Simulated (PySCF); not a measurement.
**Excitation energies in several basis sets**

C3H6FNSi.
InChI=1S/C3H6FNSi/c1-3(2-5)6-4/h2,5H,1,6H2/b5-2-

TDDFT with PBE0 (PySCF), vertical singlets, core orbitals frozen in the response, spherical d and f functions. One conformer (not necessarily the lowest) at the PBE0-D3(BJ)/def2-SVP geometry, without solvent, vibrations or thermal averaging.

Question: Compare 6-31G*, def2-SVP, 6-31+G*, def2-SVPD, aug-cc-pVDZ, def2-TZVP and def2-TZVPD for this molecule.

Answer: 

```
      basis  functions  diffuse  S1 (eV)  S2 (eV)  S3 (eV)  S4 (eV)  S5 (eV)  LUMO (eV)  α (au)
     6-31G*        100       no     4.44     6.24     6.31     6.44     6.91      -1.47    57.7
   def2-SVP        118       no     4.32     6.16     6.26     6.38     6.93      -1.67    60.2
    6-31+G*        124      yes     4.42     6.09     6.14     6.28     6.65      -1.83    67.1
  def2-SVPD        175      yes     4.35     6.07     6.15     6.26     6.74      -1.86    70.6
aug-cc-pVDZ        196      yes     4.38     6.03     6.08     6.21     6.60      -1.84    72.6
  def2-TZVP        228       no     4.38     6.06     6.12     6.25     6.71      -1.82    68.0
 def2-TZVPD        285      yes     4.37     6.02     6.09     6.20     6.61      -1.86    72.2
```

States are compared by their number. Against the largest diffuse basis here (def2-TZVPD, itself not a converged limit), sets without diffuse functions differ by up to 0.07 eV in S1 and 0.32 eV in S5; the smaller diffuse sets differ by up to 0.04 and 0.12 eV. State by state, the largest deviation of a set without diffuse functions is S1 0.07, S2 0.22, S3 0.22, S4 0.24, S5 0.32 eV. The same number needn't mean the same state in each row. Against def2-TZVPD the polarisability deviates by -20% in 6-31G*, -17% in def2-SVP, -7% in 6-31+G*, -2% in def2-SVPD, +1% in aug-cc-pVDZ, -6% in def2-TZVP. A single + in a Pople set puts diffuse functions on heavy atoms only.

Wall-clock times with 12 atoms in the input: TDDFT PBE0/6-31G*, 12 s; TDDFT PBE0/def2-SVP, 14 s; TDDFT PBE0/6-31+G*, 17 s; TDDFT PBE0/aug-cc-pVDZ, 32 s; TDDFT PBE0/def2-TZVP, 37 s; TDDFT PBE0/def2-TZVPD, 58 s; TDDFT PBE0/def2-SVPD, 1.8 min. They ran on one thread of Arm Neoverse V1. Each time covers all that its run computed. The hosts were shared, so the times are rough.
